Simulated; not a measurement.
Task: Db+, 104 electrons, occupied as [Rn] 5f14 6d2 7s2. Method: scalar-relativistic Kohn-Sham, BLYP, spin-polarised, spherical densities, point nucleus; open shells are filled with parallel spins first (spin-orbit coupling, left out, can overturn this in heavy ions); computed with a radial shooting solver on a logarithmic mesh with Libxc functionals. Some entries of the table are withheld. Estimate them.

| orbital | occ. | eigenvalue (eV) | r(max) (bohr) |
|---|---|---|---|
| 1s down | 1 | -162397.9 | 0.006166 |
| 1s up | 1 | -162397.9 | 0.006166 |
| 2s up | 1 | -32058.42 | 0.03863 |
| 2s down | 1 | -32058.38 | 0.03863 |
| 2p up | 3 | -25010.12 | 0.03476 |
| 2p down | 3 | -25010.09 | 0.03476 |
| 3s up | 1 | -8429.393 | 0.1108 |
| 3s down | 1 | -8429.384 | 0.1108 |
| 3p up | 3 | -6531.877 | 0.1176 |
| 3p down | 3 | -6531.868 | 0.1176 |
| 3d up | 5 | -5241.460 | 0.09689 |
| 3d down | 5 | -5241.437 | 0.09689 |
| 4s up | 1 | -2317.492 | 0.2457 |
| 4s down | 1 | -2317.464 | 0.2457 |
| 4p up | 3 | -1702.928 | 0.2703 |
| 4p down | 3 | -1702.902 | 0.2703 |
| 4d up | 5 | -1211.175 | 0.2728 |
| 4d down | 5 | -1211.144 | 0.2728 |
| 4f up | 7 | -730.2447 | 0.2316 |
| 4f down | 7 | -730.2166 | 0.2316 |
| 5s up | 1 | -562.2535 | 0.4950 |
| 5s down | 1 | -562.1841 | 0.4950 |
| 5p up | 3 | -362.3488 | 0.5604 |
| 5p down | 3 | -362.2906 | 0.5604 |
| 5d up | 5 | -189.5669 | 0.6209 |
| 5d down | 5 | -189.5103 | 0.6209 |
| 6s up | 1 | -93.0836 | 1.019 |
| 6s down | 1 | -92.7105 | 1.018 |
| 6p up | 3 | (1) | (2) |
| 6p down | 3 | (3) | (4) |
| 5f up | 7 | -31.9546 | 0.7221 |
| 5f down | 7 | -31.7522 | 0.7218 |
| 7s up | 1 | -13.6896 | 2.519 |
| 7s down | 1 | -12.8664 | 2.543 |
| 6d up | 2 | -10.9155 | 1.791 |
| 6d down | 0 | -9.9396 | 1.786 |

Result: 
(1) 6p up eigenvalue (eV): -45.6363
(2) 6p up r(max) (bohr): 1.250
(3) 6p down eigenvalue (eV): -44.8907
(4) 6p down r(max) (bohr): 1.246

Cost: the calculation behind this took 0.55 s of wall time on one thread (processor not recorded).
